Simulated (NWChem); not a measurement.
|  | SMILES | formula | geometry optimised at |
|---|---|---|---|
| A | C[Si]O | CH4OSi, singlet | PBE-D3(BJ)/def2-SVP |
| B | C/C=C\F | C3H5F | PBE-D3(BJ)/def2-SVP |
| C | C/C=C(\C)Cl | C4H7Cl | B3LYP/6-31G* (spherical d) |
| D | [Pb]([F])[OH] | PbHOF, singlet | PBE0/def2-SVP |

Problem. Rank by dipole moment, lowest first, as NWChem gives it at LDA (Slater exchange, VWN5)/def2-SVP; def2 core potentials past Kr. Flexible species stand in one conformer each, which need not be the lowest.

Solution. A (0.53 D), B (1.24 D), C (1.85 D), D (2.24 D)
